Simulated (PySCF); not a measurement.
The calculation used core-valence-separated Tamm–Dancoff BHandHLYP/aug-pcX-1 (pcseg-1 on H, def2-SVPD on Si) in PySCF, non-relativistic, gas phase, PBE0-D3(BJ)/def2-SVP geometry. Absolute energies from this functional tend to lie a few eV below measured edges; no shift was applied.

Main lines of an unknown, eV (oscillator strength): C K: 285.7 (0.023), 285.9 (0.029), 286.0 (0.033), 286.4 (0.005), 286.8 (0.004); O K: 531.5 (0.014), 533.0 (0.033), 533.9 (0.009), 534.1 (0.009), 534.6 (0.005). Listed: the first five lines at most of each edge with a tenth or more of its strongest line's intensity; roots within 0.03 eV on the same or equivalent atoms are summed. Only the lowest roots were sought, and the top ones are left out.

Question: Which candidate gives them?
A. `[Si@@H](O)([SiH3])[SiH2]C`
B. `C[SiH2]O[SiH2][SiH3]`
C. `C[SiH2][SiH2]O[SiH3]`
D. `[SiH3]C[SiH2]O[SiH3]`

Answer: A. 

- `C[SiH2][Si@H](O)[SiH3]`: C K: 285.7 (0.023), 285.9 (0.029), 286.0 (0.033), 286.4 (0.005), 286.8 (0.004); O K: 531.5 (0.014), 533.0 (0.033), 533.9 (0.009), 534.1 (0.009), 534.6 (0.005). First C line listed at 285.7 eV, hole on the Si-methyl carbon; first O line listed at 531.5 eV, hole on the silanol oxygen.
- `C[SiH2]O[SiH2][SiH3]`: C K: 285.1 (0.004), 285.6 (0.014), 285.9 (0.032), 286.0 (0.020), 286.7 (0.027); O K: 532.0 (0.006), 533.5 (0.011), 533.6 (0.025), 533.8 (0.014), 534.0 (0.003). First C line listed at 285.1 eV, hole on the Si-methyl carbon; first O line listed at 532.0 eV, hole on the siloxane oxygen.
- `[SiH3]C[SiH2]O[SiH3]`: C K: 285.1 (0.005), 285.5 (0.004), 285.7 (0.031), 285.9 (0.030), 286.4 (0.018); O K: 532.2 (0.005), 533.4 (0.014), 533.7 (0.026), 534.1 (0.018). First C line listed at 285.1 eV, hole on the sp3 carbon bound to silicon; first O line listed at 532.2 eV, hole on the siloxane oxygen.
- `C[SiH2][SiH2]O[SiH3]`: C K: 285.8 (0.029), 286.0 (0.032), 286.0 (0.034); O K: 531.9 (0.005), 533.4 (0.027), 533.6 (0.013), 534.0 (0.012), 534.2 (0.006). First C line listed at 285.8 eV, hole on the Si-methyl carbon; first O line listed at 531.9 eV, hole on the siloxane oxygen.

One conformer each; other structures than these candidates weren't tested.

The values belong to the conformer `[CH3:1][SiH2:2][Si@H:3]([OH:4])[SiH3:5]`: C1–Si2–Si3–O4 180°, H–O4–Si3–Si2 -178°.

Time and hardware: 4 timed runs behind this (inputs of 15 atoms) took 9.9 to 29 s of wall time each, on one thread of Arm Neoverse N1 or Arm Neoverse V2 (where recorded). Some hosts were shared with other jobs, which can slow a run.
